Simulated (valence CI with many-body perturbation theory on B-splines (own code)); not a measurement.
**Level structure of Ts⁸⁵⁺**

Method: valence CI with perturbative core correlation (CI+MBPT): four valence electrons over a frozen Dirac-Fock core [Ar] 3d10, radial functions for each j: 11 s, 11 p, 9 d, 7 f, 5 g, 2 h, 1 i, with the one-electron correlation potential Σ1, the two-electron term Σ2, the three-electron term Σ3, Breit, model QED; selected CI, second order for the rest (own B-spline code, finite nucleus).

The last digits are not significant, and no measured levels were compared; by estimate large intervals hold to a few tenths of a per cent, small ones and those within an open d or f shell to about a per cent. The start configuration was taken from a lighter ion of the sequence.

Levels 1 to 45 of 88, with energies above the lowest level, (4s^2 4p1/2^2) J=0. "Leading %" is the weight of the configuration and term that name the level; weights of strongly mixed levels are sums over their largest components and can fall short. In the jj column 3d3/2^4 stands for four electrons in 3d with j = 3/2. Lifetimes count E1, E2, E3, M1 and M2 decay at the calculated energies, and are blank where another channel may lead or the interval is too uncertain; long ones can be off by a factor of two.

```tsv
No.	Configuration	Term	J	E (eV)	Leading %	Leading jj	g	Lifetime
1	4s2.4p2	3P	0	0.0	67	4s^2 4p1/2^2 (100 %)		
2	4s2.4p2	3P	1	1241.6	100	4s^2 4p1/2 4p3/2 (100 %)	1.487	105 ps
3	4s2.4p2	1D	2	1248.5	66	4s^2 4p1/2 4p3/2 (100 %)	1.150	278 ps
4	4s.4p3	3P°	2	1462.6	49	4s 4p1/2^2 4p3/2 (99 %)	1.490	10.4 ps
5	4s.4p3	1P°	1	1488.0	31	4s 4p1/2^2 4p3/2 (95 %)	1.125	30.0 fs
6	4s2.4p.4d	3F°	2	1556.3	75	4s^2 4p1/2 4d3/2 (100 %)	0.747	12.4 ps
7	4s2.4p.4d	3D°	1	1593.3	48	4s^2 4p1/2 4d3/2 (95 %)	0.835	10.3 fs
8	4s.4p2.4d	3D	1	1779.9	49	4s 4p1/2^2 4d3/2 (100 %)	0.473	4.79 ps
9	4s2.4p.4d	3P°	2	1787.1	48	4s^2 4p1/2 4d5/2 (99 %)	1.277	310 fs
10	4s.4p2.4d	3D	2	1788.1	30	4s 4p1/2^2 4d3/2 (100 %)	1.094	4.29 ps
11	4s2.4p.4d	3F°	3	1789.9	46	4s^2 4p1/2 4d5/2 (100 %)	1.096	361 fs
12	4s.4p2.4d	3D	3	2006.0	39	4s 4p1/2^2 4d5/2 (99 %)	1.321	363 fs
13	4s.4p2.4d	3D	2	2021.1	26	4s 4p1/2^2 4d5/2 (99 %)	1.041	334 fs
14	4s2.4p.4f	3G	3	2113.7	73	4s^2 4p1/2 4f5/2 (100 %)	0.809	487 fs
15	4s2.4p.4f	3F	2	2127.5	45	4s^2 4p1/2 4f5/2 (99 %)	0.875	491 fs
16	4s2.4p.4f	3D	3	2190.8	53	4s^2 4p1/2 4f7/2 (99 %)	1.191	982 fs
17	4s2.4p.4f	3G	4	2191.9	42	4s^2 4p1/2 4f7/2 (100 %)	1.069	1.22 ps
18	4s.4p2.4f	3F°	2	2338.0	47	4s 4p1/2^2 4f5/2 (100 %)	0.647	412 fs
19	4s.4p2.4f	3F°	3	2341.7	30	4s 4p1/2^2 4f5/2 (99 %)	1.042	472 fs
20	4s.4p2.4f	3F°	4	2411.3	41	4s 4p1/2^2 4f7/2 (100 %)	1.239	1.13 ps
21	4s.4p2.4f	3F°	3	2419.3	26	4s 4p1/2^2 4f7/2 (99 %)	1.013	994 fs
22	4s2.4p2	3P	2	2497.3	66	4s^2 4p3/2^2 (99 %)	1.315	12.7 ps
23	4s2.4p2	1S	0	2514.3	67	4s^2 4p3/2^2 (99 %)		20.4 ps
24	4s.4p3	3D°	2	2692.9	50	4s 4p1/2 4p3/2^2 (99 %)	1.545	78.6 fs
25	4s.4p3	3D°	3	2711.3	99	4s 4p1/2 4p3/2^2 (99 %)	1.313	91.7 fs
26	4s.4p3	3P°	0	2720.1	96	4s 4p1/2 4p3/2^2 (96 %)		40.0 fs
27	4s.4p3	3P°	1	2736.8	32	4s 4p1/2 4p3/2^2 (96 %)	1.303	21.2 fs
28	4s.4p3	1D°	2	2737.2	72	4s 4p1/2 4p3/2^2 (94 %)	1.084	17.2 fs
29	4s.4p3	3P°	1	2740.4	34	4s 4p1/2 4p3/2^2 (99 %)	1.321	15.3 fs
30	4s2.4p.4d	3D°	2	2828.9	49	4s^2 4p3/2 4d3/2 (92 %)	1.047	11.7 fs
31	4s2.4p.4d	3F°	3	2831.7	51	4s^2 4p3/2 4d3/2 (98 %)	1.060	17.9 fs
32	4s2.4p.4d	3P°	0	2833.1	95	4s^2 4p3/2 4d3/2 (95 %)		14.6 fs
33	4s2.4p.4d	3P°	1	2833.3	53	4s^2 4p3/2 4d3/2 (96 %)	1.072	13.9 fs
34	4p4	3P	2	2957.6	59	4p1/2^2 4p3/2^2 (88 %)	1.303	21.2 fs
35	4p4	1S	0	2973.8	57	4p1/2^2 4p3/2^2 (86 %)		21.7 fs
36	4s.4p2.4d	5D	1	3003.3	48	4s 4p1/2 4p3/2 4d3/2 (100 %)	1.086	688 fs
37	4s.4p2.4d	5D	0	3003.7	77	4s 4p1/2 4p3/2 4d3/2 (93 %)		171 fs
38	4s.4p2.4d	5F	2	3004.2	42	4s 4p1/2 4p3/2 4d3/2 (94 %)	1.052	98.2 fs
39	4s.4p2.4d	5F	3	3009.9	39	4s 4p1/2 4p3/2 4d3/2 (99 %)	1.101	397 fs
40	4s2.4p.4d	3F°	4	3021.5	99	4s^2 4p3/2 4d5/2 (99 %)	1.235	36.3 ps
41	4s.4p2.4d	3G	4	3026.5	34	4s 4p1/2 4p3/2 4d3/2 (99 %)	1.128	3.75 ps
42	4s2.4p.4d	1D°	2	3032.8	44	4s^2 4p3/2 4d5/2 (99 %)	1.206	465 fs
43	4s.4p2.4d	3F	2	3039.5	61	4s 4p1/2 4p3/2 4d3/2 (97 %)	0.927	23.5 fs
44	4s.4p2.4d	1F	3	3043.9	29	4s 4p1/2 4p3/2 4d3/2 (100 %)	1.040	16.7 fs
45	4s.4p2.4d	3D	1	3046.5	29	4s 4p1/2 4p3/2 4d3/2 (99 %)	1.042	15.9 fs
```

The ionisation energy to 4s2.4p 2P°_1/2 of the next ion comes out as 8768.1 eV. All 88 levels together are meant to be complete up to 3383.2 eV.

The run behind this took 4.7 min of wall time on one thread of AMD EPYC 7R43 (Zen 3). The host was shared with other jobs, which can slow a run.
